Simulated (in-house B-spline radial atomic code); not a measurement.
## The bohrium ion Bh⁴⁺: [Xe] 4f13 5d10 5f14 6s2 6p6 6d3 8p1 (an excited or competing configuration)

All numbers are computed (Dirac-Hartree-Fock, average of configuration; Fermi nucleus of rms radius 5.97332 fm) with a radial B-spline atomic code at the basis-set limit, not measured.

Screening seen three ways: the hydrogenic charge with the same mean radius, Z_r = [3n² - l(l+1)]/(2<r>), the one with the same energy, Z_e = n√(-2ε), and Slater's rules. Values are occupation-weighted means over j. An effective charge above Z reflects the relativistic contraction of the inner shells.

| shell | electrons | ε (eV) | <r> (bohr) | Z_r | Z_e | Slater |
| --- | --- | --- | --- | --- | --- | --- |
| 1s | 2 | -170330 | 0.0107 | 140.23 | 111.89 | 106.70 |
| 2s | 2 | -34147 | 0.04393 | 136.58 | 100.19 | 102.85 |
| 2p | 6 | -27518 | 0.04292 | 116.50 | 89.95 | 102.85 |
| 3s | 2 | -9196.7 | 0.1156 | 116.74 | 78.00 | 95.75 |
| 3p | 6 | -7365.8 | 0.1223 | 102.23 | 69.80 | 95.75 |
| 3d | 10 | -5737.1 | 0.1147 | 91.58 | 61.60 | 85.85 |
| 4s | 2 | -2664.9 | 0.2481 | 96.73 | 55.98 | 79.25 |
| 4p | 6 | -2051.6 | 0.2708 | 84.93 | 49.12 | 79.25 |
| 4d | 10 | -1444.1 | 0.2829 | 74.24 | 41.21 | 67.85 |
| 4f | 13 | -923.77 | 0.2718 | 66.22 | 32.96 | 56.80 |
| 5s | 2 | -721.11 | 0.4974 | 75.39 | 36.40 | 50.20 |
| 5p | 6 | -513.94 | 0.5612 | 65.04 | 30.73 | 50.20 |
| 5d | 10 | -296.73 | 0.6444 | 53.54 | 23.35 | 36.85 |
| 6s | 2 | -168.74 | 1.046 | 51.64 | 21.13 | 18.35 |
| 6p | 6 | -109.95 | 1.259 | 42.09 | 17.06 | 18.35 |
| 5f | 14 | -107.79 | 0.7938 | 39.68 | 14.07 | 25.45 |
| 6d | 3 | -56.203 | 1.711 | 29.81 | 12.19 | 7.30 |
| 8p | 1 | -19.215 | 5.256 | 18.08 | 9.51 | 5.00 |

The least bound orbital is 8p3/2 at -18.59 eV, and it is also the most diffuse (<r> = 5.424 bohr). The part-filled 4f shell lies below the filled 5f shell in orbital energy.

Spin-orbit splittings of the orbital energies (j = l + 1/2 above j = l - 1/2 when positive): 2p 8396 eV, 3p 2025 eV, 3d 363.2 eV, 4p 575.2 eV, 4d 98.04 eV, 4f 28.03 eV, 5p 158.6 eV, 5d 23.85 eV, 6p 32.74 eV, 5f 4.615 eV, 6d 2.397 eV, 8p 1.884 eV.

For the 1s electron the small component carries 18.3 % of the norm, the zero-frequency Breit interaction raises the level by 883.3 eV, self-energy by 672.7 eV, and vacuum polarisation lowers it by 215.9 eV.

Timing: the calculation behind this took 1.7 s of wall time on one thread (processor not recorded).
